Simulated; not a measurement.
Species: At2+. Configuration: [Hg] 6p3 (the NIST ground configuration). Method: Dirac Kohn-Sham, BLYP, spin-unpolarised, spherical densities, point nucleus; open shells fill j = l - 1/2 first; computed with a radial shooting solver on a logarithmic mesh with Libxc functionals.

Spin-orbit splittings of the eigenvalues, e(l+1/2) - e(l-1/2), with zeta = 2 splitting/(2l+1) and mean radii in bohr:

| shell | occ. | splitting (eV) | zeta (eV) | <r> j=l-1/2 | <r> j=l+1/2 |
|---|---|---|---|---|---|
| 2p | 6 | 2601 | 1734 | 0.05195 | 0.06125 |
| 3p | 6 | 586.5 | 391.0 | 0.1559 | 0.1728 |
| 3d | 10 | 123.3 | 49.31 | 0.1498 | 0.1548 |
| 4p | 6 | 146.5 | 97.66 | 0.3632 | 0.3983 |
| 4d | 10 | 27.30 | 10.92 | 0.4000 | 0.4111 |
| 4f | 14 | 6.495 | 1.856 | 0.4149 | 0.4208 |
| 5p | 6 | 29.91 | 19.94 | 0.8344 | 0.9203 |
| 5d | 10 | 3.934 | 1.574 | 1.100 | 1.136 |
| 6p | 3 | 3.702 | 2.468 | 2.198 | 2.455 |

The run behind this took 0.28 s (wall time) on one thread (processor not recorded).
